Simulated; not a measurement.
Reactions of CH$_{8}$BFSi$_{2}$ (`FB([SiH3])C[SiH3]`).

Gas-phase electronic energies from the program, PBE0-D4/def2-TZVP geometries. CCSD(T)/CBS is the MP2 limit (def2-TZVPP, def2-QZVPP) plus CCSD(T) − MP2 in def2-TZVPP, frozen cores. This one scheme is used for every species. DFT in def2-TZVPP. For Ge, Se outer-core shells are correlated without core-valence functions, which leaves a few kJ/mol of doubt a bond. Scalar relativity is left out up to krypton. Each species was taken in one conformer, which may not be the lowest.

| reaction | B2PLYP (kJ/mol) | PBE0-D4 (kJ/mol) |
| --- | --- | --- |
| `FB([SiH3])C[SiH3]` + `C[SeH]` → `C[Se][SiH3]` + `FBC[SiH3]` | -85 | -79 |
| `FB([SiH3])C[SiH3]` + `[F][GeH3]` → `[SiH3][GeH3]` + `FB(F)C[SiH3]` | -147 | -149 |
| `FB([SiH3])C[SiH3]` + `[OH][Al]([Cl])[Cl]` → `[SiH3][O][Al]([Cl])[Cl]` + `FBC[SiH3]` | -138 | -115 |
| `FB([SiH3])C[SiH3]` + `C=[N][AlH2]` → `F[B]([AlH2])[SiH3]` + `C=NC[SiH3]` | 217 | 206 |
| `FB([SiH3])C[SiH3]` + `OB[SiH3]` → `[SiH3]BOC[SiH3]` + `FB[SiH3]` | 134 | 140 |
| `FB([SiH3])C[SiH3]` + `C=N` → `C=NB(F)[SiH3]` + `C[SiH3]` | -84 | -80 |
| `FB([SiH3])C[SiH3]` + `FCS` → `FBC[SiH3]` + `FC([SiH3])S` | -9 | -1 |
| `FB([SiH3])C[SiH3]` + `[SiH3]OCS` → `[SiH3]OCS[SiH3]` + `CB(F)[SiH3]` | -46 | -47 |
| `FB([SiH3])C[SiH3]` + SiH₄ → disilane + `FBC[SiH3]` | -27 | -28 |
| `FB([SiH3])C[SiH3]` + `CB(N)[SiH2]Cl` → `FB(Cl)C[SiH3]` + `CB(N)[SiH2][SiH3]` | -32 | -38 |

(1) Give the CCSD(T)/CBS values in the same order. (Best estimate.)

Largest T1 diagnostic: 0.015, for `C=[N][AlH2]`.

Answers

(1) The calculation gave: -86, -148, -132, 213, 138, -72, -9, -46, -26, -31 kJ/mol.

Wall times of runs on species here (5 to 15 atoms): PBE0-D4/def2-TZVPP single point (28 runs), 0.45 to 7 s each on 2 to 4 threads; CCSD(T)/def2-TZVPP single point (28 runs), 1 s to 18 min each on 2 to 4 threads, plus one NVIDIA H100 GPU for one of the runs. They ran on various AMD EPYC, Arm Neoverse and Intel Xeon processors (where recorded). Some hosts and some GPUs were shared, so the times are rough. The program was a development build.
